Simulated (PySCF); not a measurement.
Electrostatic solvation of a mixed set.

Computed with PySCF at CAM-B3LYP/def2-SVPD, non-relativistic, each on one gas-phase PBE0-D3(BJ)/def2-SVP geometry that isn't relaxed in the solvent. The solvent is an IEF-PCM continuum (Bondi radii, 1.10 Å for H, scaled by 1.2). The model holds no explicit solvent molecules, cavitation or dispersion.

Question: Order them by E(solvent) − E(gas) in chloroform (ε = 4.711), most negative first (kcal/mol).
A. `[F:1]/[CH:2]=[CH:3]/[CH:4]([F:5])[F:6]` with C2–C3–C4–F5 -122°
B. `[F:1]/[CH:2]=[CH:3]\[CH:4]([F:5])[F:6]` with C2–C3–C4–F5 -121°
C. `[CH2:1]1[O:2][CH2:3][O:4][CH2:5][O:6]1` with O6–C1–O2–C3 -57°, C1–O2–C3–O4 57°, O2–C3–O4–C5 -57°, C3–O4–C5–O6 57°
D. `[CH3:1][CH2:2][CH2:3][CH2:4][CH2:5][O:6][CH:7]=[O:8]` with C1–C2–C3–C4 -179°, C2–C3–C4–C5 180°, C3–C4–C5–O6 -176°, C4–C5–O6–C7 -85°, C5–O6–C7–O8 -1°
E. `[CH2:1]=[C:2]([F:3])[CH:4]([F:5])[F:6]` with C1–C2–C4–F5 54°

Answer: C (-4.4), D (-3.7), B (-3.3), A (-3.0), E (-2.7).

```csv
SMILES,charge,ΔE (kcal/mol),polarisation term (kcal/mol),HOMO shift (eV),dipole gas (D),dipole solvent (D),atoms,"lowest singlet, gas (eV)","lowest singlet, solvent (eV)"
C1OCOCO1,0,-4.4,-4.9,+0.07,2.09,2.64,12,8.08,8.13
CCCCCOC=O,0,-3.7,-4.1,-0.11,2.03,2.41,20,5.91,6.00
F/C=C\C(F)F,0,-3.3,-3.6,+0.24,2.34,2.72,9,7.52,7.35
F/C=C/C(F)F,0,-3.0,-3.3,+0.20,1.51,1.79,9,7.48,7.33
C=C(F)C(F)F,0,-2.7,-2.9,+0.16,0.90,1.04,9,7.21,7.06
```

The polarisation term is half the interaction of the solute with the induced surface charges. Singlets are vertical TDDFT energies (frozen core, non-equilibrium response), the lowest in each medium.

Run times: 10 timed runs behind this (TDDFT CAM-B3LYP/def2-SVPD; inputs of 9 to 20 atoms) took 16 s to 9.9 min of wall time each (median 38 s), on one thread of Arm Neoverse N1 or Arm Neoverse V1 (where recorded). Some hosts were shared, so the times are rough.
